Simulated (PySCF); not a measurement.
Species: C₄H₁₂OSi₂.
InChI=1S/C4H12OSi2/c6-5-7-3-1-2-4-7/h7H,1-4H2,6H3

The closed-shell ground state was solved at several levels (PySCF, density fitting, gas phase, non-relativistic). Geometry: PBE0-D3(BJ)/def2-SVP, one conformer, isolated molecule.

| level | basis functions | HOMO (eV) | LUMO (eV) | gap (eV) | dipole (D) |
| --- | --- | --- | --- | --- | --- |
| KT2/pcSseg-1 | 193 | -6.57 | -0.69 | 5.88 | 0.67 |
| PBE0/pcSseg-1 | 193 | -7.79 | 0.39 | 8.18 | 0.66 |

Problem. What might wB97X-D/def2-SVPD (247 basis functions) give for the same quantities?

Solution. HOMO -9.61 eV, LUMO 1.84 eV, gap 11.45 eV, dipole 0.80 D.

Problem. Over all these levels, which gives the widest orbital gap and which the narrowest?

Solution. wB97X-D/def2-SVPD (range-separated hybrid) has the widest, 11.45 eV, and KT2/pcSseg-1 (GGA) the narrowest, 5.88 eV. Functional and basis both differ between the two, so the spread mixes both effects.

Problem. How far do the dipole and the HOMO energy spread over the levels?

Solution. The dipole runs from 0.66 to 0.80 D (mean 0.71 D) and the HOMO from -9.61 to -6.57 eV.

Wall times with 19 atoms in the input: PBE0/pcSseg-1 NMR shielding, 46 s; KT2/pcSseg-1 NMR shielding, 60 s; TDDFT wB97X-D/def2-SVPD, 5 min. They ran on one thread of Arm Neoverse N1. Each time covers all that its run computed. The hosts were shared, so the times are rough.
